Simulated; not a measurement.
**Ligand exchange: SiH(CH3)2Br + C2H3I → SiH(CH3)2I + C2H3Br**

Species: SiH(CH3)2Br, singlet; C2H3I (vinyl iodide) `C=CI`, singlet; SiH(CH3)2I, singlet; C2H3Br (vinyl bromide) `C=CBr`, singlet. The partners trade Br for I: Si–Br and C–I bonds give way to Si–I and C–Br.

Shapes, held fixed at every level: PBE0-D4/def2-TZVP. Programs: an electronic-structure code. The zero-point and thermal change to 298 K, harmonic and unscaled (PBE0-D4/def2-TZVP), is +0.5 kJ/mol.

| level | kind | ΔH(298 K) (kJ/mol) | less CCSD(T)/def2-TZVPP |
| --- | --- | --- | --- |
| HF/def2-TZVPP | Hartree–Fock | +17.0 | -0.6 |
| r2SCAN0-D4/def2-TZVPP | global hybrid | +14.4 | -3.2 |
| wB97M-V/def2-TZVPP | range-separated hybrid | +16.2 | -1.4 |
| wB97X-V/def2-TZVPP | range-separated hybrid | +15.2 | -2.4 |
| MP2/def2-SVP | perturbation theory | +14.8 | -2.8 |
| CCSD(T)/def2-SVP | coupled cluster or CI | +14.6 | -3.0 |
| CCSD/def2-SVP | coupled cluster or CI | +14.7 | -2.9 |
| CCSD(T)/def2-TZVPP | coupled cluster or CI | +17.6 | 0.0 |

The highest level, CCSD(T)/def2-TZVPP, gives ΔH(298 K) = +17.6 kJ/mol; the levels span +14.4 to +17.6. The column of differences is taken from that level and isn't an error. No measured value is set beside it here. For atoms past krypton def2 sets carry core potentials with scalar relativity. Relativity is left out for Br. Outer-core shells of Br, I are correlated, in sets that cover them unevenly.

Run times: 24 timed runs behind this (inputs of 6 to 11 atoms) needed 1.1 s to 3.8 min of wall time each (median 6.5 s), on 4 threads of various Arm Neoverse and Intel Xeon processors. Of these: CCSD(T)/def2-SVP single point (4 runs), 1.1 to 7 s each; PBE0-D4/def2-TZVP vibrational analysis (4 runs), 29 s to 2.9 min each. Each time covers all that its run computed. The hosts were shared, and the program was a development build.
